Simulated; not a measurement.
Question: These are the eigenvalues of the occupied orbitals of an atom or ion with whole-number occupations (hartree). Calculated with a radial shooting solver on a logarithmic mesh with Libxc functionals: scalar-relativistic Kohn-Sham, Slater X-alpha with alpha = 0.754, spin-polarised, spherical densities, point nucleus.

| orbital | eigenvalue |
|---|---|
| 1s down | -4269.078 |
| 1s up | -4269.078 |
| 2s up | -799.2192 |
| 2s down | -799.2188 |
| 2p up | -664.0030 |
| 2p down | -664.0027 |
| 3s up | -202.2025 |
| 3s down | -202.1914 |
| 3p up | -164.6736 |
| 3p down | -164.6622 |
| 3d up | -132.2037 |
| 3d down | -132.1946 |
| 4s up | -51.79923 |
| 4s down | -51.79081 |
| 4p up | -39.53239 |
| 4p down | -39.52460 |
| 4d up | -27.22197 |
| 4d down | -27.21342 |
| 4f up | -14.16239 |
| 4f down | -14.15025 |
| 5s up | -11.76887 |
| 5s down | -11.72607 |
| 5p up | -7.96772 |
| 5p down | -7.91184 |
| 5d up | -3.98139 |
| 5d down | -3.91106 |
| 6s up | -2.08143 |
| 6s down | -2.00194 |
| 6p up | -1.15448 |
| 6p down | -1.09028 |
| 5f up | -0.43849 |
| 7s up | -0.36398 |
| 7s down | -0.34938 |

Which element is it, and in what charge state? The configuration may be excited. Open shells, if any, are filled with parallel spins first.

Answer: Z = 92, uranium, charge +1: U+ in [Rn] 5f3 7s2. The list shows which subshells hold electrons but not how many an open one holds; the 1s level, -4269.1 hartree, gives Z - s = 92.4 by -(Z - s)^2/2, which with screening and relativity narrows Z to a few neighbours, and the depths of the outer levels then fix element, charge and occupations together.

Run time: the calculation behind this took 0.46 s on one thread (processor not recorded).
